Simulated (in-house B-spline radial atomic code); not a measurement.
Ionisation energies along the 63-electron series, configuration [Kr] 4d10 4f14 5s2 5p1, as differences of self-consistent energies. NIST's values go from ground level to ground level; the uncertainty of those that are theory runs from under 0.1 % in few-electron ions to several per cent in heavy many-electron ones. Computed with a B-spline radial code for spherical atoms: non-relativistic Hartree-Fock, average of the configuration, point nuclei.

For ions that NIST doesn't list, the configuration is carried over from the isoelectronic series.

This level leaves out relativity, spin-orbit splitting included, which matters for heavy ions.

```tsv
ion	configuration after	ionisation energy (eV)	IE/(q+1)² (eV)	-ε less Coulomb ΔSCF (eV)	tabulated value (eV)	tabulated kind	computed minus tabulated (eV)
Np30+	[Kr] 4d10 4f14 5s2	915.5	0.9527	0.31962	1020	tabulated theory	-104.5
Pu31+	[Kr] 4d10 4f14 5s2	?	?	?	?	tabulated theory	?
Am32+	[Kr] 4d10 4f14 5s2	1013.3	0.93047	0.32128	1130	tabulated theory	-116.7
Cm33+	[Kr] 4d10 4f14 5s2	1063.8	0.92027	0.32216	1180	tabulated theory	-116.2
Bk34+	[Kr] 4d10 4f14 5s2	1115.5	0.9106	0.32306	1240	tabulated theory	-124.5
Cf35+	[Kr] 4d10 4f14 5s2	1168.3	0.90144	0.32398	1300	tabulated theory	-131.7
Es36+	[Kr] 4d10 4f14 5s2	1222.2	0.89273	0.32491	1360	tabulated theory	-137.8
Fm37+	[Kr] 4d10 4f14 5s2	1277.1	0.88445	0.32585	1420	tabulated theory	-142.9
Md38+	[Kr] 4d10 4f14 5s2	?	?	?	?	tabulated theory	?
No39+	[Kr] 4d10 4f14 5s2	1390.5	0.86904	0.32775	1550	tabulated theory	-159.5
Lr40+	[Kr] 4d10 4f14 5s2	1448.8	0.86186	0.3287	1620	tabulated theory	-171.2
Rf41+	[Kr] 4d10 4f14 5s2	1508.2	0.855	0.32966	-	-	-
Db42+	[Kr] 4d10 4f14 5s2	?	?	?	-	-	-
Sg43+	[Kr] 4d10 4f14 5s2	1630.4	0.84215	0.33156	-	-	-
Bh44+	[Kr] 4d10 4f14 5s2	1693.1	0.83612	0.3325	-	-	-
Hs45+	[Kr] 4d10 4f14 5s2	1757.0	0.83034	0.33344	-	-	-
Mt46+	[Kr] 4d10 4f14 5s2	1821.9	0.82478	0.33437	-	-	-
Ds47+	[Kr] 4d10 4f14 5s2	1888.0	0.81945	0.3353	-	-	-
```

(1) Fill in the row of Pu31+.

(2) Fill in the row of Md38+.

(3) Fill in the row of Db42+.

Answers

(1) ionisation energy (eV): 963.9; IE/(q+1)² (eV): 0.94127; -ε less Coulomb ΔSCF (eV): 0.32043; tabulated value (eV): 1070; computed minus tabulated (eV): -106.1.

(2) ionisation energy (eV): 1333.3; IE/(q+1)² (eV): 0.87656; -ε less Coulomb ΔSCF (eV): 0.3268; tabulated value (eV): 1480; computed minus tabulated (eV): -146.7.

(3) ionisation energy (eV): 1568.8; IE/(q+1)² (eV): 0.84844; -ε less Coulomb ΔSCF (eV): 0.33061.

Time and hardware: 36 timed runs behind this took 0.06 to 0.25 s of wall time each (median 0.09 s), on one thread (processor not recorded).
